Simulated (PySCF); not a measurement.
A series of related compounds: `CC1CPC1`, C$_{4}$H$_{9}$P; SMILES C1C(C(C)(C)C)CP1, C$_{7}$H$_{15}$P; `C1CPC1`, C$_{3}$H$_{7}$P; SMILES C1C([SiH3])CP1, C$_{3}$H$_{9}$PSi; `CC(C)C1CPC1`, C$_{6}$H$_{13}$P.

PySCF 2.14.0 with density-fitted response routines calculation with shielding tensors at PBE0/pcSseg-1 (GIAO) and geometry: GFN2-xTB; equivalent nuclei averaged, no relativistic terms, no solvent, one conformer.

Shifts are taken against calculated references (same method and geometry level): ³¹P (σref 318.38) vs H3PO4.

**Question.** How does the ³¹P shift change along the series?

**Answer.** 
| compound | change | δ (ppm) | HOMO–LUMO gap (eV) |
| --- | --- | --- | --- |
| CC1CPC1 | H replaced by CH3 | -94.4 | 7.31 |
| CC(C)(C)C1CPC1 | H replaced by tBu | -102.2 | 7.25 |
| C1CPC1 | base | -55.8 | 7.23 |
| [SiH3]C1CPC1 | H replaced by SiH3 | -28.2 | 6.83 |
| CC(C)C1CPC1 | H replaced by iPr | -99.9 | 7.25 |

Run times: 5 timed runs behind this (PBE0/pcSseg-1 NMR shielding; inputs of 11 to 23 atoms) needed 11 s to 2.4 min of wall time each (median 50 s), on one thread of Arm Neoverse V2 (where recorded). Some hosts were shared with other jobs.
